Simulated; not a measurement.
All-electron atom: Es II in [Rn] 5f11 7s1 (the NIST ground configuration). Method: scalar-relativistic Kohn-Sham, r2SCAN, spin-polarised, spherical densities, finite nucleus; open shells are filled with parallel spins first (spin-orbit coupling, left out, can overturn this in heavy ions); meta-GGA in the generalised Kohn-Sham scheme; Fermi nuclear charge, rms radius 5.85 fm (estimated from 0.836 A^(1/3) + 0.57 fm); hard spherical wall at 10 bohr; computed with a radial shooting solver on a logarithmic mesh with Libxc functionals.

Normalised radial functions P(r) = r R(r), r in bohr:

r	6p down	5f up	7s down
0.0006937	0.0016	0.0000	0.0219
0.0009478	0.0026	0.0000	0.0263
0.001305	0.0044	0.0000	0.0314
0.001783	0.0071	0.0000	0.0365
0.002436	0.0115	0.0000	0.0413
0.003328	0.0184	0.0000	0.0449
0.004583	0.0296	0.0000	0.0459
0.006261	0.0461	0.0000	0.0421
0.008554	0.0697	0.0001	0.0312
0.01169	0.1008	0.0004	0.0114
0.01609	0.1370	0.0011	-0.0176
0.02198	0.1657	0.0034	-0.0483
0.03003	0.1659	0.0094	-0.0671
0.04103	0.1088	0.0249	-0.0544
0.05651	-0.0234	0.0622	0.0018
0.0772	-0.1778	0.1373	0.0727
0.1055	-0.2281	0.2641	0.0894
0.1441	-0.0546	0.4237	0.0008
0.1984	0.2476	0.5288	-0.1185
0.2711	0.2885	0.4251	-0.0835
0.3703	-0.1004	0.0317	0.1066
0.5059	-0.4691	-0.5247	0.1739
0.6911	-0.2330	-0.9369	-0.0449
0.9518	0.4644	-0.9905	-0.2782
1.3	0.8999	-0.7685	-0.1789
1.776	0.8110	-0.4777	0.1857
2.427	0.4516	-0.2461	0.5089
3.342	0.1518	-0.1020	0.5951
4.566	0.0302	-0.0349	0.4368
6.238	0.0024	-0.0083	0.2076
8.521	0.0000	-0.0011	0.0516

6p down: eigenvalue -31.370 eV, 4 radial nodes at r = 0.0539, 0.153, 0.348, 0.775 bohr, <r> = 1.63 bohr, 90 % of the charge inside 2.37 bohr. 5f up: eigenvalue -12.258 eV, 1 radial node at r = 0.377 bohr, <r> = 1.14 bohr, 90 % of the charge inside 1.84 bohr. 7s down (empty): eigenvalue -8.110 eV, 6 radial nodes at r = 0.0134, 0.0561, 0.144, 0.314, 0.659, 1.53 bohr, <r> = 3.63 bohr, 90 % of the charge inside 5.33 bohr.

The calculation behind this took 0.55 s of wall time on one thread (processor not recorded).
